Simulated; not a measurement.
Ionisation ladder of iodine, from I to I21+. Each ion is in the ground configuration listed by NIST, and IE = E(next ion) - E(this ion). Calculated with a radial shooting solver on a logarithmic mesh with Libxc functionals: scalar-relativistic Kohn-Sham, PBE, spin-polarised, spherical densities, finite nucleus; open shells are filled with parallel spins first (spin-orbit coupling, left out, can overturn this in heavy ions); Fermi nuclear charge, rms radius 4.75 fm.

\begin{tabular}{lrrrrrrrr}
species & configuration & IE, Delta-SCF (eV) & -e(HOMO) (eV) & HOMO & <r> HOMO (bohr) & IE, NIST (eV) & kind & error (eV) \\ \hline
I & [Kr] 4d10 5s2 5p5 & 10.553 & 6.749 & 5p down & 2.49 & 10.451 & exp. & +0.101 \\
I+ & [Kr] 4d10 5s2 5p4 & 18.639 & 14.494 & 5p down & 2.34 & 19.131 & exp. & -0.492 \\
I2+ & [Kr] 4d10 5s2 5p3 & 30.270 & 25.488 & 5p up & 2.20 & 29.57 & exp. & +0.700 \\
I3+ & [Kr] 4d10 5s2 5p2 & 40.139 & 35.149 & 5p up & 2.11 & 40.36 & exp. & -0.218 \\
I4+ & [Kr] 4d10 5s2 5p1 & 50.323 & 45.203 & 5p up & 2.03 & 51.52 & exp. & -1.197 \\
I5+ & [Kr] 4d10 5s2 & 74.974 & 69.010 & 5s & 1.74 & 74.4 & semi-emp. & +0.574 \\
I6+ & [Kr] 4d10 5s1 & 88.572 & 82.378 & 5s up & 1.70 & 87.6 & semi-emp. & +0.962 \\
I7+ & [Kr] 4d10 & 151.14 & 139.82 & 4d & 0.895 & 150.8 & exp. & +0.3 \\
I8+ & [Kr] 4d9 & 174.37 & 162.67 & 4d down & 0.876 & 171 & theory & +3.4 \\
I9+ & [Kr] 4d8 & 198.32 & 186.28 & 4d down & 0.858 & 197 & theory & +1.3 \\
I10+ & [Kr] 4d7 & 222.92 & 210.57 & 4d down & 0.841 & 221 & theory & +2.0 \\
I11+ & [Kr] 4d6 & 248.10 & 235.48 & 4d down & 0.825 & 247 & theory & +1.1 \\
I12+ & [Kr] 4d5 & 281.34 & 267.99 & 4d up & 0.807 & 279 & theory & +2.3 \\
I13+ & [Kr] 4d4 & 308.59 & 294.94 & 4d up & 0.793 & 307 & theory & +1.6 \\
I14+ & [Kr] 4d3 & 336.44 & 322.51 & 4d up & 0.780 & 335 & theory & +1.4 \\
I15+ & [Kr] 4d2 & 364.82 & 350.63 & 4d up & 0.768 & 365 & theory & -0.2 \\
I16+ & [Kr] 4d1 & 393.69 & 379.28 & 4d up & 0.756 & 393 & theory & +0.7 \\
I17+ & [Kr] & 510.10 & 495.02 & 4p & 0.710 & 505 & theory & +5.1 \\
I18+ & [Ar] 3d10 4s2 4p5 & 540.65 & 525.57 & 4p down & 0.703 & 535 & theory & +5.7 \\
I19+ & [Ar] 3d10 4s2 4p4 & 571.06 & 556.09 & 4p down & 0.695 & 569 & theory & +2.1 \\
I20+ & [Ar] 3d10 4s2 4p3 & 611.09 & 595.27 & 4p up & 0.687 & 601 & theory & +10.1 \\
I21+ & [Ar] 3d10 4s2 4p2 & 643.11 & 627.32 & 4p up & 0.681 & 649 & theory & -5.9 \\
\end{tabular}

Reference values: NIST Atomic Spectra Database (exp. = measured, semi-emp. = semi-empirical, theory = theoretical value adopted there). Errors are taken from the NIST values before rounding. The ionisation energy per charge of the ion left behind rises most, in proportion, at I7+ ([Kr] 4d10), from 12.653 to 18.893 eV. Against the entries that are not theoretical the mean signed error is 0.0 % and the largest -2.6 %. Open shells are spherical and high-spin; term and fine-structure splittings are not resolved. Spin-orbit splitting is averaged out at the scalar-relativistic level.

Run times: 23 timed runs behind this needed 0.16 to 0.24 s of wall time each (median 0.19 s), on one thread (processor not recorded).
